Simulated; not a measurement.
Al9+, configuration [He] 2s1 3s1 (not the ground configuration).

All-electron calculation, Dirac Kohn-Sham, B86b exchange with PBE correlation, spin-unpolarised, spherical densities, finite nucleus; Fermi nuclear charge, rms radius 3.061 fm. Program: a radial shooting solver on a logarithmic mesh with Libxc functionals.

Energy parts (hartree):
total: -183.64915
kinetic: 184.39104
electron-nucleus: -383.70574
Hartree: 25.08430
exchange-correlation: -9.41875

Orbitals (lengths in bohr, moments of r in powers of bohr; r(max) is where P^2 peaks):
[
 {"orbital": "1s1/2", "occ.": "2", "eigenvalue (hartree)": "-70.35332", "r(max)": "0.07812", "small-component weight": "2.14e-03"},
 {"orbital": "2s1/2", "occ.": "1", "eigenvalue (hartree)": "-14.55081", "r(max)": "0.4396", "small-component weight": "4.43e-04"},
 {"orbital": "2p1/2", "occ.": "0", "eigenvalue (hartree)": "-13.72983", "r(max)": "0.3532", "small-component weight": "4.25e-04"},
 {"orbital": "2p3/2", "occ.": "0", "eigenvalue (hartree)": "-13.69951", "r(max)": "0.3543", "small-component weight": "4.24e-04"},
 {"orbital": "3s1/2", "occ.": "1", "eigenvalue (hartree)": "-5.86390", "r(max)": "1.166", "small-component weight": "1.72e-04"},
 {"orbital": "4s1/2", "occ.": "0", "eigenvalue (hartree)": "-3.07703", "r(max)": "2.276", "small-component weight": "9.04e-05"}
]

The highest occupied level is 3s1/2 at -159.56 eV. The configuration is held as typed, so some empty levels lie below it. The density falls to 0.001 e/bohr^3 at r = 2.24 bohr.

Run time: the run behind this took 0.06 s of wall time on one thread of Arm Neoverse N1. The host was shared with other jobs, which can slow a run.
